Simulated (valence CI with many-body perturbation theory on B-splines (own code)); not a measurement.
# Rg XCVIII: electric-dipole lines

Computed by valence CI with perturbative core correlation (CI+MBPT): four valence electrons over a frozen Dirac-Fock core [Ne], a basis of 11 s, 11 p, 10 d, 8 f, 5 g, 2 h functions for each j, with the one-electron correlation potential Σ1 (screened to all orders), the two-electron term Σ2, the three-electron term Σ3, Breit, model QED; selected single and double excitations, second order for the rest, scaled by the run's own slope (own B-spline code, finite nucleus).

No measured spectrum was set against this ion. As an estimate, large intervals hold to a few tenths of a per cent, small ones and those within an open d or f shell to about a per cent. Among the levels kept, up to 900 cm⁻¹ of a level comes from second order outside the variational space, and about a tenth of that is noise between levels of different J, which matters for small intervals. The start configuration was taken from a lighter ion of the sequence.

Lines 1 to 50 of 535 in falling wavelength, among levels below 10020 eV, chosen from the strongest by gf and those to the six lowest levels. Wavelengths and rates use the calculated energies. Electric multipoles are in the length gauge, E1 and E2 with the static RPA response of the core. Weak lines are less certain than strong ones. Lines between different terms over intervals too small for the method are left out, as are lines whose strength nearly cancels. Where a level lies close to another of its J and parity, the split of strength between their lines is uncertain. The highest levels of a list are the least certain.

Levels are named by their leading jj configuration (3d3/2^4 stands for four electrons in 3d with j = 3/2), which in mixed levels can hold well under half, so a name can repeat and another be missing. Letters in brackets count levels of one name in rising energy.

```
λ vac (nm)                           Upper                           Lower   A (s⁻¹)  log gf  Branch %
     4.779      (3s 3p1/2 3d3/2 3d5/2) J=5          (3s^2 3d3/2 3d5/2) J=4  2.50e+10   -1.03       0.8
     4.040      (3s 3p1/2 3p3/2 3d5/2) J=5          (3s^2 3p3/2 3d5/2) J=4  5.09e+10   -0.86      75.0
     4.025          (3s 3p1/2 3d5/2^2) J=5              (3s^2 3d5/2^2) J=4  6.41e+10   -0.77       1.2
     3.941      (3s 3p1/2 3d5/2^2) J=3 [a]              (3s^2 3d5/2^2) J=2  6.17e+10   -1.00       1.0
     3.926          (3s 3p1/2^2 3p3/2) J=2          (3s^2 3p1/2 3p3/2) J=2  3.30e+10   -1.42      40.9
     3.774          (3s 3p1/2^2 3p3/2) J=2          (3s^2 3p1/2 3p3/2) J=1  4.69e+10   -1.30      58.2
     3.758          (3s 3p1/2^2 3d5/2) J=3          (3s^2 3p1/2 3d5/2) J=2  7.05e+10   -0.98       2.4
     3.670      (3s 3p1/2 3d5/2^2) J=4 [b]              (3s^2 3d5/2^2) J=4  5.53e+10   -1.00       0.9
     3.669          (3s 3p1/2^2 3d3/2) J=1          (3s^2 3p1/2 3d3/2) J=2  8.95e+10   -1.27      60.0
     3.643      (3s 3p1/2 3d5/2^2) J=3 [b]              (3s^2 3d5/2^2) J=4  7.26e+10   -1.00       0.8
     3.611          (3s 3p1/2^2 3d3/2) J=1          (3s 3p1/2^2 3p3/2) J=1  3.88e+10   -1.64      26.0
     3.611           (3p1/2^2 3d5/2^2) J=4      (3s 3p1/2 3d5/2^2) J=3 [b]  9.77e+10   -0.76       1.7
     3.584           (3p1/2^2 3d5/2^2) J=4      (3s 3p1/2 3d5/2^2) J=4 [b]  8.37e+10   -0.84       1.5
     3.538          (3s 3p1/2^2 3p3/2) J=1          (3s^2 3p1/2 3p3/2) J=2  9.85e+10   -1.26       0.5
     3.538       (3p1/2^2 3p3/2 3d3/2) J=3  (3s 3p1/2 3p3/2 3d3/2) J=3 [c]  7.37e+10   -1.01       0.0
     3.529          (3s 3p1/2^2 3d5/2) J=2          (3s^2 3p1/2 3d5/2) J=3  1.05e+11   -1.01       3.4
     3.525          (3s 3p1/2^2 3d3/2) J=2          (3s^2 3p1/2 3d3/2) J=2  8.12e+10   -1.12      43.9
     3.515       (3p1/2^2 3d3/2 3d5/2) J=3  (3s 3p1/2 3d3/2 3d5/2) J=3 [b]  7.98e+10   -0.99       2.5
     3.513           (3p1/2^2 3d5/2^2) J=2      (3s 3p1/2 3d5/2^2) J=2 [b]  1.13e+11   -0.98       1.8
     3.484          (3s^2 3p1/2 3d3/2) J=2          (3s^2 3p1/2 3p3/2) J=2  3.30e+10   -1.52      99.7
     3.471          (3s 3p1/2^2 3d3/2) J=2          (3s 3p1/2^2 3p3/2) J=1  2.91e+10   -1.58      15.7
     3.438  (3s 3p1/2 3p3/2 3d5/2) J=3 [c]          (3s^2 3p3/2 3d5/2) J=4  7.77e+10   -1.02       0.1
     3.433       (3p1/2^2 3p3/2 3d5/2) J=3  (3s 3p1/2 3p3/2 3d5/2) J=4 [c]  8.07e+10   -1.00       0.5
     3.414          (3s 3p1/2^2 3p3/2) J=1          (3s^2 3p1/2 3p3/2) J=1  4.28e+10   -1.65       0.2
     3.378      (3s 3p3/2 3d3/2^2) J=3 [a]          (3s 3p3/2^2 3d3/2) J=4  1.25e+11   -0.83       0.1
     3.376           (3p1/2^2 3d3/2^2) J=2       (3p1/2^2 3p3/2 3d3/2) J=2  1.12e+11   -1.02      14.6
     3.371       (3p1/2^2 3d3/2 3d5/2) J=2       (3p1/2^2 3p3/2 3d5/2) J=3  1.07e+11   -1.04       3.2
     3.357       (3p1/2^2 3d3/2 3d5/2) J=4  (3s 3p1/2 3d3/2 3d5/2) J=4 [c]  8.10e+10   -0.91       2.4
     3.356           (3p1/2^2 3d5/2^2) J=2      (3s 3p1/2 3d5/2^2) J=3 [a]  1.75e+11   -0.83       2.7
     3.350          (3s 3p1/2 3d3/2^2) J=3      (3s 3p1/2 3p3/2 3d3/2) J=4  1.06e+11   -0.90       4.9
     3.348       (3p1/2^2 3p3/2 3d5/2) J=2  (3s 3p1/2 3p3/2 3d5/2) J=3 [b]  1.46e+11   -0.91       0.4
     3.344           (3p1/2^2 3d3/2^2) J=2          (3s 3p1/2 3d3/2^2) J=3  1.85e+11   -0.81      24.3
     3.339  (3s 3p1/2 3p3/2 3d3/2) J=2 [b]          (3s 3p1/2 3p3/2^2) J=3  1.64e+11   -0.86       0.4
     3.300           (3p1/2^2 3d5/2^2) J=4          (3s 3p1/2 3d5/2^2) J=5  1.64e+11   -0.62       2.9
     3.290       (3p1/2^2 3d3/2 3d5/2) J=4      (3s 3p1/2 3d3/2 3d5/2) J=5  1.65e+11   -0.62       4.9
     3.283   (3p1/2 3p3/2 3d3/2^2) J=2 [b]      (3s 3p3/2 3d3/2^2) J=3 [a]  1.42e+11   -0.94       0.1
     3.280          (3s 3p1/2^2 3d3/2) J=1          (3s 3p1/2^2 3p3/2) J=2  1.99e+10   -2.02      13.4
     3.254       (3p1/2^2 3d3/2 3d5/2) J=3  (3s 3p1/2 3d3/2 3d5/2) J=4 [b]  1.58e+11   -0.76       4.9
     3.215  (3s 3p1/2 3d3/2 3d5/2) J=4 [b]      (3s 3p1/2 3p3/2 3d5/2) J=5  1.02e+11   -0.85       0.8
     3.164          (3s 3p1/2^2 3d3/2) J=2          (3s 3p1/2^2 3p3/2) J=2  1.75e+10   -1.88       9.5
     2.756          (3s^2 3p1/2 3d3/2) J=1          (3s^2 3p1/2 3p3/2) J=2  2.83e+10   -2.01       0.0
     2.680          (3s^2 3p1/2 3d3/2) J=1          (3s^2 3p1/2 3p3/2) J=1  3.00e+09   -3.01       0.0
     1.506      (3s 3p1/2 3d5/2^2) J=3 [b]          (3s^2 3d3/2 3d5/2) J=2  3.92e+11   -1.03       4.4
     1.499           (3p1/2^2 3d5/2^2) J=4  (3s 3p1/2 3d3/2 3d5/2) J=3 [d]  4.43e+11   -0.87       7.7
     1.485      (3s 3p1/2 3d5/2^2) J=4 [b]          (3s^2 3d3/2 3d5/2) J=3  8.43e+11   -0.60      13.2
     1.460  (3s 3p1/2 3d3/2 3d5/2) J=3 [d]  (3s 3p1/2 3p3/2 3d3/2) J=2 [f]  9.60e+11   -0.67       0.4
     1.443           (3p1/2^2 3d5/2^2) J=4  (3s 3p1/2 3d3/2 3d5/2) J=3 [c]  5.44e+11   -0.82       9.5
     1.413      (3s 3p1/2 3d5/2^2) J=3 [b]  (3s 3p1/2 3p3/2 3d5/2) J=2 [d]  1.87e+12   -0.41      20.8
     1.399  (3s 3p1/2 3d3/2 3d5/2) J=4 [c]  (3s 3p1/2 3p3/2 3d3/2) J=3 [c]  8.97e+11   -0.63       7.8
     1.396          (3s 3p1/2^2 3d5/2) J=3          (3s^2 3p1/2 3d3/2) J=2  7.09e+10   -1.84       2.5
```

Problem. How does gf follow from A for the line at 3.344 nm?

Solution. gf = 1.4992 × (2J+1)_upper × A / σ², with σ = 2990647 cm⁻¹ and 2J+1 = 5: gf = 0.155.

The calculation behind this took 2.9 min on one thread of Intel Xeon Platinum 8259CL (Skylake/Cascade Lake). The host was shared with other jobs.
